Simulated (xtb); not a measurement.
Intended: triflic acid (CHF3O3S), singlet, at a GFN2-xTB geometry, GFN2-xTB with ALPB(water) in xtb.

The xtb input:
```
$ xtb mol.xyz --gfn 2 --chrg 0 --uhf 0 --alpb water --json

# file mol.xyz
10

O     1.41469782   -0.49779905   -1.06169565
S     0.80886675    0.30104012    0.16311669
O     1.27034678   -0.28302073    1.37173556
O     0.90598970    1.68891681   -0.07270317
C    -0.97345522   -0.20872619   -0.06496558
F    -1.73274043    0.25154402    0.91428660
F    -1.43423367    0.23041401   -1.22337302
F    -1.01685156   -1.53813106   -0.06070275
H     1.82502020   -1.32350365   -0.79066498
```

What the program printed (banner, timings and long lists left out):

```
########################################################################
[ERROR] Program stopped due to fatal error
-2- reading geometry input 'mol.xyz' failed
-1- Error: Atom number missmatch in xyz file
 --> mol.xyz:1:1-2
  |
1 | 10
  | ^^ found 9 atoms in input
  |
########################################################################
```

Question: Diagnose this run.

Answer: The first line of the XYZ file counts one atom too many. The program stops before any SCF cycle: `-1- Error: Atom number missmatch in xyz file`. Mend: give the true count.
```diff
 # file mol.xyz
-10
+9
```
The mended run converges to -32.29389 Eh.
